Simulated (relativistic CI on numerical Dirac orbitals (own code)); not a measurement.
Line list: Electric-dipole lines, Sg44+

Calculated at this level of theory: Dirac-Coulomb-Breit CI, KLI orbitals optimised for each configuration, QED by a radiative potential, unscaled Slater integrals (own radial code, finite nucleus).

Configuration list (outside the closed core [Kr] 4d10): 4f¹⁴5s², 4f¹⁴5s5p, 4f¹⁴5s5d, 4f¹⁴5s5f, 4f¹⁴5s5g, 4f¹⁴5p5d, 4f¹³5s²5p, 4f¹⁴5p², 4f¹³5p³, 4f¹⁴5d², 4f¹³5p5d², 4f¹⁴5f², 4f¹³5p5f², 4f¹⁴5p5f, 4f¹³5p²5f. Double excitations out of closed p, d and f shells are left out; levels of such configurations are missing from the list, as are those of other unlisted configurations, and high levels can miss mixing partners.

| λ vac (Å) | Lower | Upper | A (s⁻¹) | log gf | S velocity/length |
| --- | --- | --- | --- | --- | --- |
| 35.610 | 4f¹⁴5p5d ³F°2 [17] | 4f¹⁴5d² ³F2 [59] | 3.17e+12 | 0.48 | 0.99 |
| 35.711 | 4f¹⁴5s5p ³P°0 [2] | 4f¹⁴5s5d ³D1 [11] | 2.18e+12 | 0.10 | 1.01 |
| 35.944 | 4f¹⁴5p² ³P1 [7] | 4f¹⁴5p5d ³P°1 [37] | 2.63e+12 | 0.18 | 1.03 |
| 35.947 | 4f¹⁴5p² ¹D2 [8] | 4f¹⁴5p5d ³F°3 [38] | 2.55e+12 | 0.54 | 1.01 |
| 35.982 | 4f¹⁴5s5p ³P°1 [3] | 4f¹⁴5s5d ³D2 [14] | 2.09e+12 | 0.31 | 1.02 |
| 36.085 | 4f¹⁴5p² ³P0 [4] | 4f¹⁴5p5d ³D°1 [18] | 4.34e+12 | 0.41 | 1.02 |
| 36.238 | 4f¹⁴5s5p ³P°1 [3] | 4f¹⁴5s5d ³D2 [13] | 1.66e+12 | 0.21 | 1.03 |
| 36.298 | 4f¹⁴5p5d ³P°2 [19] | 4f¹⁴5d² ³P2 [63] | 2.52e+12 | 0.40 | 0.98 |
| 36.339 | 4f¹⁴5p² ³P1 [7] | 4f¹⁴5p5d ³D°2 [35] | 1.66e+12 | 0.21 | 1.02 |
| 36.404 | 4f¹⁴5p5d ³F°3 [20] | 4f¹⁴5d² ¹G4 [62] | 2.97e+12 | 0.73 | 1.01 |
| 36.494 | 4f¹⁴5p² ¹D2 [8] | 4f¹⁴5p5d ³D°2 [35] | 1.92e+12 | 0.28 | 1.03 |
| 36.684 | 4f¹⁴5p5d ³F°3 [20] | 4f¹⁴5d² ³F3 [61] | 1.81e+12 | 0.41 | 1.00 |
| 37.083 | 4f¹⁴5p5d ³D°1 [18] | 4f¹⁴5d² ³F2 [59] | 3.42e+12 | 0.55 | 0.99 |
| 41.393 | 4f¹⁴5s5d ³D3 [15] | 4f¹⁴5p5d ³D°3 [45] | 1.03e+12 | 0.27 | 1.02 |
| 41.726 | 4f¹⁴5s5p ³P°2 [5] | 4f¹⁴5p² ³P2 [21] | 1.90e+12 | 0.39 | 1.02 |
| 41.883 | 4f¹⁴5s5p ³P°0 [2] | 4f¹⁴5p² ³P1 [7] | 1.34e+12 | 0.02 | 1.01 |
| 42.296 | 4f¹⁴5s5d ³D2 [13] | 4f¹⁴5p5d ³F°3 [38] | 1.29e+12 | 0.38 | 1.00 |
| 42.297 | 4f¹⁴5s² ¹S0 [1] | 4f¹⁴5s5p ¹P°1 [6] | 2.70e+12 | 0.34 | 1.01 |
| 42.651 | 4f¹⁴5s5d ³D2 [14] | 4f¹⁴5p5d ³F°3 [38] | 1.55e+12 | 0.47 | 1.01 |
| 42.700 | 4f¹⁴5s5p ³P°1 [3] | 4f¹⁴5p² ¹D2 [8] | 1.29e+12 | 0.25 | 1.02 |
| 43.089 | 4f¹⁴5s5f ³F°4 [33] | 4f¹⁴5p5f ³G5 [71] | 1.81e+12 | 0.74 | 1.02 |
| 43.670 | 4f¹⁴5s5p ¹P°1 [6] | 4f¹⁴5p² ³P2 [21] | 2.11e+12 | 0.48 | 1.01 |
| 43.684 | 4f¹⁴5s5d ³D3 [15] | 4f¹⁴5p5d ³F°4 [40] | 2.08e+12 | 0.73 | 1.01 |
| 43.811 | 4f¹⁴5s5d ¹D2 [16] | 4f¹⁴5p5d ³P°2 [42] | 1.56e+12 | 0.35 | 1.01 |
| 56.098 | 4f¹⁴5p5d ³F°2 [17] | 4f¹⁴5p5f ³G3 [39] | 1.23e+12 | 0.61 | 1.00 |
| 56.461 | 4f¹⁴5s5d ³D1 [11] | 4f¹⁴5s5f ³F°2 [31] | 1.14e+12 | 0.43 | 1.00 |
| 57.128 | 4f¹⁴5p5d ³D°2 [35] | 4f¹⁴5p5f ³F3 [66] | 1.32e+12 | 0.65 | 0.98 |
| 57.141 | 4f¹⁴5p5d ³F°3 [38] | 4f¹⁴5p5f ³G4 [69] | 1.79e+12 | 0.90 | 0.98 |
| 57.561 | 4f¹⁴5s5d ³D2 [14] | 4f¹⁴5s5f ³F°3 [32] | 5.00e+11 | 0.24 | 1.01 |
| 58.266 | 4f¹⁴5p5d ³D°1 [18] | 4f¹⁴5p5f ³F2 [41] | 9.84e+11 | 0.40 | 0.93 |
| 62.475 | 4f¹⁴5p5d ³F°4 [40] | 4f¹⁴5p5f ³G5 [71] | 1.15e+12 | 0.87 | 0.99 |
| 63.420 | 4f¹⁴5p5d ³D°3 [45] | 4f¹⁴5p5f ¹G4 [75] | 2.12e+12 | 1.06 | 0.97 |
| 63.734 | 4f¹⁴5s5d ³D3 [15] | 4f¹⁴5s5f ³F°4 [33] | 8.53e+11 | 0.67 | 1.01 |
| 64.515 | 4f¹⁴5p² ³P2 [21] | 4f¹⁴5p5d ³D°3 [45] | 1.47e+12 | 0.81 | 0.99 |
| 64.515 | 4f¹⁴5p5d ³P°2 [19] | 4f¹⁴5p5f ³D3 [44] | 9.02e+11 | 0.60 | 0.95 |
| 64.624 | 4f¹⁴5s5d ¹D2 [16] | 4f¹⁴5s5f ¹F°3 [34] | 8.69e+11 | 0.58 | 1.00 |
| 64.757 | 4f¹⁴5p5d ³F°3 [20] | 4f¹⁴5p5f ³G4 [43] | 7.52e+11 | 0.63 | 1.00 |
| 65.328 | 4f¹⁴5s5p ³P°2 [5] | 4f¹⁴5s5d ³D3 [15] | 7.93e+11 | 0.55 | 1.00 |
| 66.427 | 4f¹⁴5p² ³P1 [7] | 4f¹⁴5p5d ³P°2 [19] | 6.84e+11 | 0.35 | 1.00 |
| 66.793 | 4f¹⁴5p² ¹D2 [8] | 4f¹⁴5p5d ³F°3 [20] | 5.98e+11 | 0.45 | 1.01 |
| 67.504 | 4f¹⁴5s5f ³F°2 [31] | 4f¹⁴5s5g ³G3 [56] | 7.18e+11 | 0.54 | 0.95 |
| 67.704 | 4f¹⁴5s5f ³F°3 [32] | 4f¹⁴5s5g ³G4 [55] | 6.10e+11 | 0.58 | 0.94 |
| 67.830 | 4f¹⁴5s5p ¹P°1 [6] | 4f¹⁴5s5d ¹D2 [16] | 6.49e+11 | 0.35 | 1.01 |
| 70.601 | 4f¹⁴5s5f ³F°4 [33] | 4f¹⁴5s5g ³G5 [57] | 5.98e+11 | 0.69 | 0.94 |
| 70.781 | 4f¹⁴5s5f ¹F°3 [34] | 4f¹⁴5s5g ¹G4 [58] | 6.52e+11 | 0.64 | 0.92 |

Terms are leading LS components. Brackets give the number of a level in order of energy, since labels repeat. The list gives strong lines, with weight on those to low levels, among the lowest 200 of 1752 levels, so that lines to higher ones, which can be the strongest, are missing. Levels whose partners in the same complex of configurations lie outside the list can be far off, and so can their lines. Rates are taken at the computed energies, electric ones in the length gauge. A velocity-to-length ratio far from 1 marks an uncertain rate.

At this charge energies of transitions that change n are usually good to better than 1 %, and those within a shell (Δn = 0) to a few per cent.

LS names give the leading component of a level, which can be under half, so a name can repeat, a term be missing and a line seem to break the LS rules.

Run time: the run behind this took 2.9 s of wall time on one thread of Arm Neoverse N1. The host was shared with other jobs, which can slow a run.
